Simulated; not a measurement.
`C#C[O][GeH2][SiH3]` + H–F → `[F][GeH2][SiH3]` + `C#CO`  (ligand exchange at a Ge–O bond)

Calculated with an electronic-structure code (gas phase, PBE0-D4/def2-TZVP geometries, no zero-point term in ΔE). CCSD(T)/CBS adds triple-zeta CCSD(T) − MP2 to the extrapolated MP2 energy (def2 sets, frozen cores). This one scheme is used for every species. Functionals use def2-TZVPP. For Ge outer-core shells are correlated without core-valence functions, which leaves a few kJ/mol of doubt a bond. Scalar relativity is left out up to krypton. Each species was taken in one conformer, which may not be the lowest.

Question: Is it downhill or uphill in electronic energy at CCSD(T)/CBS, and by how much? (An estimate is asked.)

Answer: The calculation gave: Downhill: ΔE = -0.05 eV.

Question: What do these levels give: r2SCANh-D4, CAM-B3LYP-D4, MP2/def2-SVP, CCSD/def2-SVP, CCSD(T)/def2-SVP, CCSD/def2-TZVPP? (An estimate is asked.)

Answer: Computed: r2SCANh-D4 -0.13, CAM-B3LYP-D4 -0.17, MP2/def2-SVP -0.16, CCSD/def2-SVP -0.24, CCSD(T)/def2-SVP -0.21, CCSD/def2-TZVPP -0.11 eV.

Largest T1 diagnostic among the species: 0.013.

In def2-TZVPP, CCSD(T) changes the Hartree–Fock value by +0.23 eV (the triples alone add +0.04 eV) and MP2 changes it by +0.30 eV. The D4 term adds +0.13 eV with B3LYP and +0.07 eV with PBE0; it sums over pairs of atoms, weighted by their polarisabilities, and B3LYP, whose exchange is more repulsive, gets the larger term.

B3LYP here is the variant with VWN-RPA as its local correlation; programs differ in this.

Wall-clock times of runs on species here (2 to 11 atoms): PBE0-D4/def2-TZVPP single point (4 runs), 0.15 to 4.6 s each; PBE0-D4/def2-TZVP vibrational analysis (4 runs), 1.2 s to 4 min each. They ran on 2 to 4 threads of various AMD EPYC and Arm Neoverse processors (where recorded). Some hosts were shared with other jobs. The program was a development build.
